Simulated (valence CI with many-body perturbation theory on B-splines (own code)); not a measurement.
**Db III: electric-dipole lines**

Method: relativistic CI+MBPT: three valence electrons over a frozen Dirac-Fock core [Rn] 5f14, radial functions for each j: 9 s, 9 p, 10 d, 8 f, 5 g, 3 h, 1 i, with the one-electron correlation potential Σ1 (screened to all orders), the two-electron term Σ2, the three-electron term Σ3, Breit, model QED; selected single and double excitations, second order for the rest, scaled by the run's own slope (own B-spline code, finite nucleus).

No measured levels were compared; by estimate terms of the open shell hold to 2 to 4 % of their energy, and close levels can change places; different configurations can be misplaced against each other by 1,000 to 8,000 cm⁻¹. Core correlation moves these levels by up to 11000 cm⁻¹, and in measured spectra 5 to 20 % of such shifts remained as error; rates that hang on mixing are uncertain with them.

Lines 1 to 50 of 207 in falling wavelength, among levels below 74232 cm⁻¹, chosen from the strongest by gf and those to the six lowest levels. Wavelengths and rates use the calculated energies, so an error of 2000 cm⁻¹ moves a line at 367.9 nm by 7.4 % and its rate by three times that or more. Electric multipoles are in the length gauge, E1 and E2 with the static RPA response of the core. Weak lines are less certain than strong ones. Lines between different terms over intervals too small for the method are left out, as are lines whose strength nearly cancels. Where a level lies close to another of its J and parity, the split of strength between their lines is uncertain. The highest levels of a list are the least certain.

Levels are named by their leading jj configuration (3d3/2^4 stands for four electrons in 3d with j = 3/2), which in mixed levels can hold well under half, so a name can repeat and another be missing. Letters in brackets count levels of one name in rising energy.

| λ vac (nm) | Upper | Lower | A (s⁻¹) | S (a.u.) with core polarisation | S without |
| --- | --- | --- | --- | --- | --- |
| 367.9 | (6d3/2 7s 7p1/2) J=3/2 [a] | (6d3/2^2 7s) J=1/2 | 9.18e+04 | 9.02e-03 | 1.19e-02 |
| 356.6 | (7s^2 7p1/2) J=1/2 | (6d3/2^2 7s) J=1/2 | 3.74e+05 | 1.67e-02 | 2.39e-02 |
| 331.2 | (6d3/2 7s 7p1/2) J=3/2 [a] | (6d5/2 7s^2) J=5/2 | 8.50e+00 | 6.10e-07 | 6.74e-07 |
| 318.4 | (6d3/2 7s 7p1/2) J=5/2 | (6d3/2 6d5/2 7s) J=7/2 [a] | 6.17e+04 | 5.90e-03 | 7.28e-03 |
| 313.1 | (6d3/2 7s 7p1/2) J=5/2 | (6d5/2 7s^2) J=5/2 | 1.18e+03 | 1.07e-04 | 1.30e-04 |
| 306.4 | (6d5/2 7s 7p1/2) J=7/2 | (6d3/2^2 6d5/2) J=9/2 [a] | 8.77e+06 | 9.96e-01 | 1.43e+00 |
| 304.9 | (6d3/2 6d5/2 7p1/2) J=5/2 [c] | (6d3/2 6d5/2^2) J=7/2 [b] | 5.16e+06 | 4.33e-01 | 5.92e-01 |
| 303.6 | (6d5/2 7s 7p1/2) J=5/2 | (6d3/2 6d5/2 7s) J=7/2 [b] | 6.24e+06 | 5.17e-01 | 7.03e-01 |
| 301.9 | (6d3/2 6d5/2 7p1/2) J=7/2 [b] | (6d3/2 6d5/2^2) J=5/2 [a] | 1.37e+07 | 1.49e+00 | 1.97e+00 |
| 295.2 | (6d3/2 7s 7p1/2) J=3/2 [b] | (6d3/2^3) J=3/2 | 8.57e+06 | 4.35e-01 | 5.80e-01 |
| 288.1 | (6d3/2 7s 7p1/2) J=3/2 [b] | (6d3/2^2 7s) J=1/2 | 2.09e+07 | 9.88e-01 | 1.31e+00 |
| 287.7 | (6d3/2 6d5/2 7p1/2) J=7/2 [a] | (6d3/2^2 6d5/2) J=7/2 | 4.02e+06 | 3.78e-01 | 5.36e-01 |
| 287.3 | (6d3/2^2 7p1/2) J=5/2 | (6d3/2^3) J=3/2 | 7.67e+06 | 5.38e-01 | 7.22e-01 |
| 279.1 | (6d3/2 6d5/2 7p1/2) J=5/2 [a] | (6d3/2 6d5/2 7s) J=7/2 [b] | 5.76e+06 | 3.71e-01 | 5.33e-01 |
| 276.3 | (6d3/2^2 7p3/2) J=5/2 | (6d3/2 6d5/2^2) J=7/2 [b] | 7.15e+06 | 4.47e-01 | 5.38e-01 |
| 274.1 | (6d5/2 7s 7p1/2) J=5/2 | (6d3/2 6d5/2 7s) J=3/2 | 3.37e+07 | 2.06e+00 | 2.80e+00 |
| 273.1 | (6d3/2 6d5/2 7p1/2) J=5/2 [a] | (6d3/2^2 6d5/2) J=5/2 | 1.34e+07 | 8.10e-01 | 1.08e+00 |
| 271.8 | (6d3/2 7s 7p1/2) J=3/2 [a] | (6d3/2^2 7s) J=5/2 | 1.55e+06 | 6.16e-02 | 7.80e-02 |
| 271.3 | (6d3/2 7s 7p1/2) J=3/2 [a] | (6d3/2^2 7s) J=3/2 [b] | 7.38e+05 | 2.91e-02 | 4.39e-02 |
| 267.4 | (6d3/2 6d5/2 7p1/2) J=7/2 [a] | (6d3/2 6d5/2 7s) J=7/2 [b] | 8.41e+06 | 6.35e-01 | 8.67e-01 |
| 266.8 | (6d3/2^2 7p1/2) J=3/2 | (6d3/2 6d5/2 7s) J=5/2 [a] | 1.30e+07 | 4.86e-01 | 6.73e-01 |
| 265.1 | (6d3/2 7s 7p1/2) J=3/2 [b] | (6d5/2 7s^2) J=5/2 | 1.99e+05 | 7.33e-03 | 1.07e-02 |
| 265.1 | (7s^2 7p1/2) J=1/2 | (6d3/2^2 7s) J=3/2 [b] | 1.18e+07 | 2.18e-01 | 2.83e-01 |
| 265.0 | (6d3/2 6d5/2 7p1/2) J=7/2 [b] | (6d3/2^2 6d5/2) J=9/2 [b] | 8.33e+06 | 6.12e-01 | 8.96e-01 |
| 264.7 | (6d5/2 7s 7p1/2) J=3/2 | (6d3/2^2 6d5/2) J=3/2 | 1.44e+07 | 5.28e-01 | 7.38e-01 |
| 262.3 | (6d3/2^2 7p1/2) J=5/2 | (6d3/2 6d5/2 7s) J=7/2 [a] | 2.70e+05 | 1.44e-02 | 1.94e-02 |
| 261.8 | (6d3/2 6d5/2 7p1/2) J=7/2 [a] | (6d3/2^2 6d5/2) J=5/2 | 6.28e+06 | 4.45e-01 | 5.93e-01 |
| 261.2 | (6d3/2 6d5/2 7p1/2) J=5/2 [a] | (6d3/2^2 6d5/2) J=3/2 | 6.20e+07 | 3.28e+00 | 4.35e+00 |
| 260.6 | (6d5/2 7s 7p1/2) J=7/2 | (6d3/2 6d5/2 7s) J=5/2 [a] | 4.38e+07 | 3.06e+00 | 4.10e+00 |
| 259.6 | (6d5/2 7s 7p1/2) J=3/2 | (6d3/2 6d5/2 7s) J=1/2 | 5.75e+07 | 1.99e+00 | 2.66e+00 |
| 259.6 | (6d3/2 6d5/2 7p1/2) J=7/2 [b] | (6d3/2 6d5/2^2) J=7/2 [a] | 1.49e+07 | 1.03e+00 | 1.36e+00 |
| 259.5 | (6d3/2 7s 7p1/2) J=5/2 | (6d3/2^2 7s) J=5/2 | 1.04e+05 | 5.39e-03 | 1.24e-02 |
| 259.1 | (6d3/2 7s 7p1/2) J=5/2 | (6d3/2^2 7s) J=3/2 [b] | 6.19e+05 | 3.19e-02 | 3.94e-02 |
| 258.2 | (6d3/2 6d5/2 7p1/2) J=5/2 [b] | (6d5/2^2 7s) J=3/2 [a] | 1.70e+07 | 8.68e-01 | 1.13e+00 |
| 255.8 | (6d3/2 6d5/2 7p1/2) J=7/2 [a] | (6d3/2 6d5/2 7s) J=5/2 [b] | 3.22e+07 | 2.13e+00 | 2.83e+00 |
| 248.6 | (6d3/2 7s 7p3/2) J=5/2 | (6d5/2^2 7s) J=3/2 [a] | 1.71e+07 | 7.79e-01 | 9.99e-01 |
| 248.3 | (6d3/2 7s 7p1/2) J=1/2 | (6d3/2^2 7s) J=1/2 | 2.40e+07 | 3.63e-01 | 4.57e-01 |
| 247.1 | (6d5/2 7s 7p1/2) J=7/2 | (6d3/2 6d5/2 7s) J=9/2 | 2.01e+07 | 1.20e+00 | 1.68e+00 |
| 244.7 | (7s^2 7p3/2) J=3/2 | (6d3/2^2 6d5/2) J=1/2 | 1.31e+07 | 3.78e-01 | 4.96e-01 |
| 244.2 | (6d3/2 7s 7p1/2) J=3/2 [a] | (6d3/2^2 7s) J=3/2 [a] | 1.06e+08 | 3.03e+00 | 4.16e+00 |
| 244.0 | (6d3/2 6d5/2 7p1/2) J=7/2 [a] | (6d3/2 6d5/2 7s) J=5/2 [a] | 2.03e+07 | 1.17e+00 | 1.54e+00 |
| 243.6 | (6d3/2 6d5/2 7p1/2) J=9/2 | (6d3/2^2 6d5/2) J=7/2 | 8.18e+07 | 5.84e+00 | 7.71e+00 |
| 241.7 | (6d3/2^2 7p1/2) J=3/2 | (6d3/2^3) J=3/2 | 9.21e+07 | 2.57e+00 | 3.30e+00 |
| 240.8 | (6d3/2 6d5/2 7p1/2) J=9/2 | (6d3/2^2 6d5/2) J=9/2 [a] | 7.52e+07 | 5.18e+00 | 6.91e+00 |
| 239.2 | (7s^2 7p1/2) J=1/2 | (6d3/2^2 7s) J=3/2 [a] | 7.37e+07 | 9.96e-01 | 1.39e+00 |
| 236.9 | (6d3/2^2 7p1/2) J=3/2 | (6d3/2^2 7s) J=1/2 | 5.13e+06 | 1.35e-01 | 1.71e-01 |
| 234.2 | (6d3/2 7s 7p1/2) J=5/2 | (6d3/2^2 7s) J=3/2 [a] | 1.96e+08 | 7.48e+00 | 1.00e+01 |
| 233.6 | (6d5/2 7s 7p1/2) J=3/2 | (6d3/2^3) J=3/2 | 1.38e+07 | 3.48e-01 | 4.42e-01 |
| 231.9 | (6d3/2 7s 7p3/2) J=3/2 [b] | (6d3/2^2 6d5/2) J=1/2 | 2.67e+07 | 6.56e-01 | 8.57e-01 |
| 230.8 | (6d3/2 6d5/2 7p1/2) J=7/2 [b] | (6d3/2^2 6d5/2) J=7/2 | 6.75e+06 | 3.28e-01 | 4.30e-01 |

The run behind this took 3.9 min on one thread of Intel Xeon at 2.3 GHz. The host was shared with other jobs, which can slow a run.
